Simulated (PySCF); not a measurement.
Method: PBE-D3(BJ)/def2-TZVP // r2SCAN-D4/def2-SVP (PySCF). Isolated molecules, 0 K electronic values unless said otherwise. One relaxed conformer stands for a flexible species; it need not be the lowest. 

Reference species: [Zr(Cl)4] (neutral, multiplicity 1).

```json
{
 "charge on the central atom (Mulliken)": "1.20 e",
 "HOMO": "-8.34 eV",
 "mean_distance_from_the_central_atom_to_its_bonded_neighbours": "2.330 Å",
 "HOMO–LUMO gap": "4.82 eV"
}
```

After one change: the charge on the central atom (Mulliken) goes up by 0.09 e; the HOMO rises by 0.63 eV; the mean distance from the central atom to its bonded neighbours falls by 0.094 Å; the HOMO–LUMO gap rises by 0.20 eV.

Problem. What was changed between the two runs? The new species is one of these.
(A) [Zr(Cl)3(OCH3)]
(B) [Zr(Cl)2(OCH3)2]
(C) [Zr(OCH3)4]

Solution. A, [Zr(Cl)3(OCH3)]
